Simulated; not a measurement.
Reaction (ligand exchange at the Si–O bond): `B[SiH]([SiH3])O[SiH3]` + `OCS` → `OCS[SiH3]` + `B[SiH](O)[SiH3]`

Isolated molecules relaxed with PBE0-D4/def2-TZVP; ΔE leaves out vibrations. CBS: MP2 limit from def2 TZ/QZ plus the TZ coupled-cluster correction, frozen cores. Functionals use def2-TZVPP. B3LYP here is the variant with VWN-RPA as its local correlation; programs differ in this. Each species was taken in one conformer, which may not be the lowest.

CCSD(T)/CBS gives +43.2 kJ/mol.

Problem. Another level gave +50.4 kJ/mol. Which?
A. B3LYP/def2-TZVPP
B. SCS-MP2/def2-TZVPP
C. PBE0-D4/def2-TZVPP
D. PBE-D4/def2-TZVPP

Solution. B. SCS-MP2/def2-TZVPP 50.4, B3LYP 45.1, PBE0-D4 31.2, PBE-D4 23.5 kJ/mol.

Largest T1 diagnostic among the species: 0.014.

From PBE to PBE0 (25 % exact exchange), in def2-TZVPP and without D4, ΔE moves by +7.4 kJ/mol. In def2-TZVPP, CCSD(T) changes the Hartree–Fock value by −21.2 kJ/mol (the triples alone add −4.8 kJ/mol) and MP2 changes it by −23.4 kJ/mol.

CCSD(T)/CBS has its own doubt, a few kJ/mol and more with outer-core shells, so smaller differences from it don't rank the levels.

Wall-clock times of runs on species here (7 to 14 atoms): PBE-D4/def2-TZVPP single point (4 runs), 1.1 to 4.1 s each; CCSD(T)/def2-TZVPP single point (4 runs), 12 s to 11 min each. They ran on 2 to 4 threads of various Arm Neoverse and Intel Xeon processors. The hosts were shared with other jobs. The program was a development build.
